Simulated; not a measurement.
Reactions of C₃H₈BCl, SMILES `BC(C)(C)Cl`.

Gas-phase electronic energies from the program, PBE0-D4/def2-TZVP geometries. CCSD(T)/CBS is the MP2 limit (def2-TZVPP, def2-QZVPP) plus CCSD(T) − MP2 in def2-TZVPP, frozen cores. This one scheme is used for every species. DFT in def2-TZVPP. B3LYP here is the variant with VWN-RPA as its local correlation; programs differ in this. Triplets are unrestricted, without spin–orbit coupling. For Ge outer-core shells are correlated without core-valence functions, which leaves a few kJ/mol of doubt a bond. Scalar relativity is left out up to krypton. One conformer a species, not always the lowest. Close contacts that the SMILES don't draw, and that count in the energies: Cl···B 2.09 Å in `BC(C)(C)Cl`; Cl···B 2.13 Å in `BC(C)Cl`; Cl···B 2.08 Å in `BC(C)(F)Cl`.

| reaction | CCSD(T)/CBS(def2) (kJ/mol) |
| --- | --- |
| `BC(C)(C)Cl` + H₂ → `BC(C)Cl` + CH₄ | ? |
| `BC(C)(C)Cl` → `BC(C)Cl` + `[CH2]` (triplet) | 451 |
| `BC(C)(C)Cl` + HCl → `CC(C)(Cl)Cl` + BH₃ | 82 |
| `BC(C)(C)Cl` + `C=O` → `BC=O` + `CC(C)Cl` | 23 |
| `BC(C)(C)Cl` + H–F → `BC(C)(F)Cl` + CH₄ | 42 |
| `BC(C)(C)Cl` + `N=CF` → `BN=CF` + `CC(C)Cl` | ? |
| `BC(C)(C)Cl` + `O[CH2][GeH3]` → `BO[CH2][GeH3]` + `CC(C)Cl` | -135 |

Q: Fill in the missing values. (An estimate is asked.)

A: the program gave: `BC(C)(C)Cl` + H₂ → `BC(C)Cl` + CH₄: -51.8 kJ/mol; `BC(C)(C)Cl` + `N=CF` → `BN=CF` + `CC(C)Cl`: -93.7 kJ/mol.

Largest T1 diagnostic: 0.021, for `BC=O`.

Wall times of runs on species here (2 to 13 atoms): PBE0-D4/def2-TZVPP single point (17 runs), 0.05 to 6 s each; CCSD(T)/def2-TZVPP single point (17 runs), 0.1 s to 6.8 min each; PBE0-D4/def2-TZVP relaxation (17 runs), 0.15 to 56 s each; MP2/def2-QZVPP single point (9 runs), 5.5 to 42 s each. They ran on 2 to 4 threads of various AMD EPYC and Arm Neoverse processors (where recorded). Some hosts were shared, so the times are rough. The program was a development build.
